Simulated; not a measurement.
Reactions of Br2FGa (`[F][Ga]([Br])[Br]`).

Gas-phase electronic energies from the program, PBE0-D4/def2-TZVP geometries. CBS: MP2 limit from def2 TZ/QZ plus the TZ coupled-cluster correction, frozen cores. DFT in def2-TZVPP. def2 core potentials past Kr. For Br, Ga, Ge, Sn, Ti outer-core shells are correlated without core-valence functions, which leaves a few kJ/mol of doubt a bond. Scalar relativity is left out up to krypton. Each species was taken in one conformer, which may not be the lowest.

```
                                                                                                       reaction  CCSD(T)/CBS(def2) (eV)
                `[F][Ga]([Br])[Br]` + `[NH2][Ge]([F])([F])[F]` → `[NH2][Ga]([Br])[Br]` + `[F][Ge]([F])([F])[F]`                       ?
                            `[F][Ga]([Br])[Br]` + `N[SiH]([SiH3])Cl` → `[F][Ga]([Cl])[Br]` + `N[SiH]([SiH3])Br`                    0.13
              `[F][Ga]([Br])[Br]` + `[OH][Sn]([OH])([OH])[F]` → `[F][Ga]([F])[Br]` + `[OH][Sn]([OH])([OH])[Br]`                    0.01
                                       `[F][Ga]([Br])[Br]` + `S=C1C[SiH2]1` → `[Br][GaH][Br]` + `FC1[SiH2]C1=S`                    1.88
                                `[F][Ga]([Br])[Br]` + `[OH][SnH2][Br]` → `[Br][Ga]([Br])[Br]` + `[OH][SnH2][F]`                   -0.01
                                              `[F][Ga]([Br])[Br]` + `CN(C)BN` → `C[N](C)[Ga]([F])[Br]` + `NBBr`                    0.85
`[F][Ga]([Br])[Br]` + `C[N](C)[Ti]([NH2])([NH2])[NH2]` → `C[N](C)[Ga]([Br])[Br]` + `[NH2][Ti]([NH2])([NH2])[F]`                       ?
                            `[F][Ga]([Br])[Br]` + `[CH3][AlH][GeH3]` → `[CH3][Ga]([Br])[Br]` + `[F][AlH][GeH3]`                       ?
                                `[F][Ga]([Br])[Br]` + `N[SiH2]O[SiH3]` → `[SiH3][O][Ga]([Br])[Br]` + `N[SiH2]F`                   -0.29
```

(1) Fill in the missing values. (Estimate.)

Largest T1 diagnostic: 0.024, for `[NH2][Ti]([NH2])([NH2])[F]`.

Answers

(1) The calculation gave: `[F][Ga]([Br])[Br]` + `[NH2][Ge]([F])([F])[F]` → `[NH2][Ga]([Br])[Br]` + `[F][Ge]([F])([F])[F]`: +0.05 eV; `[F][Ga]([Br])[Br]` + `C[N](C)[Ti]([NH2])([NH2])[NH2]` → `C[N](C)[Ga]([Br])[Br]` + `[NH2][Ti]([NH2])([NH2])[F]`: -0.81 eV; `[F][Ga]([Br])[Br]` + `[CH3][AlH][GeH3]` → `[CH3][Ga]([Br])[Br]` + `[F][AlH][GeH3]`: -1.31 eV.

Wall-clock times of runs on species here (4 to 19 atoms): PBE0-D4/def2-TZVPP single point (28 runs), 0.8 to 13 s each on 2 to 4 threads, plus one NVIDIA H100 GPU for 3 of the runs; PBE0-D4/def2-TZVP relaxation (28 runs), 6 s to 5.1 min each on 2 to 4 threads, plus one NVIDIA H100 GPU for 4 of the runs; CCSD(T)/def2-TZVPP single point (28 runs), 3 s to 12 min each on 2 to 4 threads, plus one NVIDIA H100 GPU for 6 of the runs; PBE0-D4/def2-TZVP vibrational analysis (27 runs), 7 s to 8.4 min each on 2 to 4 threads, plus one NVIDIA H100 GPU for 3 of the runs. They ran on various AMD EPYC, Arm Neoverse and Intel Xeon processors (where recorded). Some hosts and some GPUs were shared, so the times are rough. The program was a development build.
